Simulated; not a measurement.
Pb IV, 79 electrons, occupied as [Xe] 4f14 5d9 6s1 7s1 (not the ground configuration).

All-electron calculation, scalar-relativistic Kohn-Sham, r2SCAN, spin-unpolarised, spherical densities, finite nucleus; meta-GGA in the generalised Kohn-Sham scheme; Fermi nuclear charge, rms radius 5.5012 fm. Program: a radial shooting solver on a logarithmic mesh with Libxc functionals.

Energy parts (eV):
| part | energy |
|---|---|
| total | -568042.90 |
| kinetic | 641635.36 |
| electron-nucleus | -1414866.04 |
| Hartree | 215681.37 |
| exchange-correlation | -10493.59 |

Orbitals (lengths in bohr, moments of r in powers of bohr; r(max) is where P^2 peaks; r(90%) holds 90 % of the orbital's charge):
1s: occ. 2; eigenvalue (eV) -88222.05; <r> 0.01606; r(max) 0.009845; r(90%) 0.0294; <r^4> 3.540e-07
2s: occ. 2; eigenvalue (eV) -15842.75; <r> 0.06760; r(max) 0.05714; r(90%) 0.105; <r^4> 0.00005106
2p: occ. 6; eigenvalue (eV) -13596.27; <r> 0.06144; r(max) 0.04761; r(90%) 0.100; <r^4> 0.00004241
3s: occ. 2; eigenvalue (eV) -3844.983; <r> 0.1744; r(max) 0.1610; r(90%) 0.256; <r^4> 0.001827
3p: occ. 6; eigenvalue (eV) -3198.040; <r> 0.1763; r(max) 0.1612; r(90%) 0.264; <r^4> 0.002042
3d: occ. 10; eigenvalue (eV) -2535.791; <r> 0.1600; r(max) 0.1315; r(90%) 0.248; <r^4> 0.001572
4s: occ. 2; eigenvalue (eV) -907.9825; <r> 0.3842; r(max) 0.3623; r(90%) 0.550; <r^4> 0.03986
4p: occ. 6; eigenvalue (eV) -695.0492; <r> 0.4096; r(max) 0.3821; r(90%) 0.593; <r^4> 0.05347
4d: occ. 10; eigenvalue (eV) -447.0032; <r> 0.4307; r(max) 0.3883; r(90%) 0.641; <r^4> 0.07209
4f: occ. 14; eigenvalue (eV) -173.6518; <r> 0.4536; r(max) 0.3507; r(90%) 0.719; <r^4> 0.1185
5s: occ. 2; eigenvalue (eV) -185.5845; <r> 0.8542; r(max) 0.7893; r(90%) 1.22; <r^4> 0.9573
5p: occ. 6; eigenvalue (eV) -126.3489; <r> 0.9717; r(max) 0.8802; r(90%) 1.40; <r^4> 1.664
5d: occ. 9; eigenvalue (eV) -58.6388; <r> 1.239; r(max) 1.057; r(90%) 1.85; <r^4> 4.974
6s: occ. 1; eigenvalue (eV) -42.6181; <r> 2.006; r(max) 1.822; r(90%) 2.86; <r^4> 29.45
6p: occ. 0; eigenvalue (eV) -29.6455; <r> 2.482; r(max) 2.203; r(90%) 3.59; <r^4> 71.29
6d: occ. 0; eigenvalue (eV) -16.9939; <r> 3.629; r(max) 3.267; r(90%) 5.20; <r^4> 309.7
7s: occ. 1; eigenvalue (eV) -17.8460; <r> 4.221; r(max) 4.081; r(90%) 5.84; <r^4> 518.6

The highest occupied level is 7s at -17.846 eV. The configuration is held as typed, so some empty levels lie below it. Summed over all electrons, <r^2> = 55.70 bohr^2, which gives a Langevin (diamagnetic) susceptibility term of -44.1 x 10^-6 cm^3/mol.

Cost: the calculation behind this needed 0.15 s (wall time) on one thread (processor not recorded).
